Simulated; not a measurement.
Results of a calculation; reference values are marked as such.
Pd III, configuration [Ar] 3d10 4s1 4p6 4d9 (not the ground configuration). Code: a radial shooting solver on a logarithmic mesh with Libxc functionals. Model: scalar-relativistic Kohn-Sham, AM05, spin-polarised, spherical densities, finite nucleus; open shells are filled with parallel spins first (spin-orbit coupling, left out, can overturn this in heavy ions); Fermi nuclear charge, rms radius 4.5318 fm.

Local quantities along the radius. ELF = 1/(1 + alpha^2) is the electron localisation function; alpha = (tau - tau_W)/tau_unif compares the Pauli kinetic energy density with that of the uniform gas (summed over spins); r v_xc is r times the local exchange-correlation potential of spin up (hartree bohr). tau is taken from the large components.

r (bohr)    ELF    alpha    r v_xc
0.001257  1.000  0.02247  -0.05981
0.001664  0.999  0.02264  -0.07511
0.002219  0.999  0.02347  -0.09583
0.002936  0.999  0.02510   -0.1216
0.003885  0.999  0.02791   -0.1537
0.005181  0.999  0.03271   -0.1942
0.006855  0.998  0.04052   -0.2411
0.009143  0.997  0.05461   -0.2964
0.0121    0.994  0.08035   -0.3547
0.01614   0.982   0.1352   -0.4146
0.02135   0.938   0.2569   -0.4654
0.02825   0.770   0.5458   -0.5008
0.03768   0.440    1.129   -0.5227
0.04985   0.315    1.475   -0.5722
0.06649   0.498    1.004   -0.6831
0.08797   0.728   0.6119   -0.8008
0.1173    0.725   0.6163   -0.8787
0.1552    0.431    1.148   -0.8780
0.2054    0.329    1.428   -0.9387
0.274     0.647   0.7384    -1.099
0.3625    0.770   0.5469    -1.183
0.4835    0.488    1.025    -1.053
0.6397    0.182    2.123   -0.9567
0.8532    0.605   0.8080    -1.136
1.129     0.717   0.6289    -1.214
1.494     0.540   0.9230    -1.094
1.992     0.243    1.765   -0.8407
2.636     0.062    3.903   -0.5700
3.516     0.007    11.98   -0.3617
4.652     0.000    58.79   -0.2266
6.205     0.000    619.6   -0.1299

On this mesh the ELF has minima near r = 0.050, 0.18, 0.64 bohr, which separate the shells, and maxima near 0.0013 (1.00), 0.10 (0.76), 0.36 (0.77), 1.1 (0.72).

Self-consistent cycle (total energy in hartree, residual of the potential): 1: -5031.999569, 7e+00; 2: -5036.035250, 3e+00; 3: -5037.095995, 4e-01; 4: -5037.100022, 4e-01; 5: -5037.125442, 4e-02; 6: -5037.125927, 6e-03; 7: -5037.125912, 3e-04; 8: -5037.125912, 2e-04; 9: -5037.125912, 5e-05; 10: -5037.125912, 2e-05; 11: -5037.125912, 1e-05; 12: -5037.125912, 5e-07; 13: -5037.125912, 3e-08; 14: -5037.125912, 4e-09.

Run time: the calculation behind this took 0.28 s of wall time on one thread (processor not recorded).
